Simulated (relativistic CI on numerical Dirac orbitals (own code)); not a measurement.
## Inner-shell lines of Ag40+

Calculated at this level of theory: Dirac-Coulomb-Breit CI, KLI orbitals optimised for each configuration, a model potential for QED, valence Slater integrals scaled by 0.9 (own radial code, finite nucleus).

Configuration list: 1s²2s²2p³, 1s2s²2p⁴, 1s2s²2p³3p, 1s²2s2p⁴, 1s2s2p⁵, 1s2s2p⁴3p. Levels of other configurations are missing.

The table holds the strongest lines. The upper levels have an inner-shell vacancy. Auger decay, open to those above the ionisation limit, is not computed, and radiative decays to configurations outside the model are missing too. Absolute energies can be off by a few tenths of a per cent, and at this charge the scaling can make term splittings too narrow, so close lines can change order. LS names give the leading component, which can be well under half, for lower levels too. Brackets number the levels in order of energy.

```tsv
E (eV)	Upper	Lower	A (s⁻¹)	gA (s⁻¹)
22241.3	1s2s2p⁵ ⁴P°5/2 [21]	1s²2s2p⁴ ⁴P3/2 [9]	1.21e+15	7.25e+15
22242.8	1s2s2p⁵ ²P°3/2 [27]	1s²2s2p⁴ ²S1/2 [13]	1.63e+15	6.51e+15
22252.7	1s2s²2p⁴ ⁴P5/2 [14]	1s²2s²2p³ ⁴S°3/2 [2]	1.37e+15	8.20e+15
22253.0	1s2s²2p⁴ ²D5/2 [18]	1s²2s²2p³ ²P°3/2 [6]	1.77e+15	1.06e+16
22268.3	1s2s²2p⁴ ²P3/2 [15]	1s²2s²2p³ ²D°5/2 [3]	2.06e+15	8.25e+15
22301.8	1s2s2p⁵ ²P°3/2 [25]	1s²2s2p⁴ ²D5/2 [10]	1.59e+15	6.38e+15
22413.3	1s2s2p⁵ ⁴P°3/2 [22]	1s²2s2p⁴ ²S1/2 [7]	1.62e+15	6.46e+15
22428.5	1s2s2p⁵ ⁴P°5/2 [21]	1s²2s2p⁴ ⁴P5/2 [5]	2.86e+15	1.72e+16
22441.7	1s2s2p⁵ ²P°1/2 [23]	1s²2s2p⁴ ²P3/2 [8]	4.96e+15	9.92e+15
22447.4	1s2s²2p⁴ ²D3/2 [20]	1s²2s²2p³ ²P°1/2 [4]	1.73e+15	6.91e+15
22449.9	1s2s²2p⁴ ²D5/2 [18]	1s²2s²2p³ ²D°5/2 [3]	2.74e+15	1.64e+16
22453.1	1s2s²2p⁴ ²P3/2 [15]	1s²2s²2p³ ²P°3/2 [1]	4.99e+15	1.99e+16
22453.2	1s2s²2p⁴ ⁴P3/2 [17]	1s²2s²2p³ ⁴S°3/2 [2]	2.47e+15	9.88e+15
22455.0	1s2s2p⁵ ²P°3/2 [27]	1s²2s2p⁴ ²D5/2 [10]	4.12e+15	1.65e+16
22458.8	1s2s2p⁵ ⁴P°1/2 [26]	1s²2s2p⁴ ⁴P3/2 [9]	4.87e+15	9.74e+15
22461.4	1s2s2p⁵ ²P°3/2 [25]	1s²2s2p⁴ ²P3/2 [8]	1.96e+15	7.83e+15
22464.9	1s2s2p⁵ ⁴P°3/2 [22]	1s²2s2p⁴ ⁴P5/2 [5]	3.41e+15	1.36e+16
22471.2	1s2s²2p⁴ ²S1/2 [24]	1s²2s²2p³ ²P°3/2 [6]	5.74e+15	1.15e+16
22473.2	1s2s²2p⁴ ²D3/2 [20]	1s²2s²2p³ ²D°5/2 [3]	3.78e+15	1.51e+16
22476.0	1s2s²2p⁴ ²P1/2 [19]	1s²2s²2p³ ⁴S°3/2 [2]	4.12e+15	8.25e+15
```

Run time: the calculation behind this needed 0.34 s (wall time) on one thread (processor not recorded).
